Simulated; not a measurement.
Consider the cleavage of the B–Si bond: `C[SiH2][B]([AlH2])[SiH3]` + NH₃ → `C[SiH2][B](N)[AlH2]` + SiH₄.

Isolated molecules relaxed with PBE0-D4/def2-TZVP; ΔE leaves out vibrations. CCSD(T)/CBS adds triple-zeta CCSD(T) − MP2 to the extrapolated MP2 energy (def2 sets, frozen cores). This one scheme is used for every species. Functionals use def2-TZVPP. B3LYP here is the variant with VWN-RPA as its local correlation; programs differ in this. Each species was taken in one conformer, which may not be the lowest.

```csv
level,ΔE (kJ/mol)
B2PLYP,-137.7
r2SCAN,-124.4
B3LYP,-138.1
HF/def2-TZVPP,-135.2
SCS-MP2/def2-TZVPP,-137.9
SCS-MP2/def2-QZVPP,-135.3
HF/CBS(def2),-134.9
CCSD/CBS(def2),-125.5
```

Problem. What does CCSD(T)/CBS give? (Best estimate.)

Solution. The program gave: -126.0 kJ/mol. The listed levels differ from it by -11.7, 1.6, -12.1, -9.2, -11.9, -9.3, -8.9, 0.5 kJ/mol.

Largest T1 diagnostic among the species: 0.014.

The D4 term adds +6.0 kJ/mol with B3LYP and +3.5 kJ/mol with PBE0; it sums over pairs of atoms, weighted by their polarisabilities, and B3LYP, whose exchange is more repulsive, gets the larger term.

CCSD(T)/CBS has its own doubt, a few kJ/mol and more with outer-core shells, so smaller differences from it don't rank the levels.

Wall-clock times of runs on species here (4 to 15 atoms): PBE0-D4/def2-TZVPP single point (4 runs), 0.45 to 5.5 s each; CCSD(T)/def2-TZVPP single point (4 runs), 1 s to 19 min each. They ran on 2 to 4 threads of various AMD EPYC and Arm Neoverse processors (where recorded). Some hosts were shared, so the times are rough. The program was a development build.
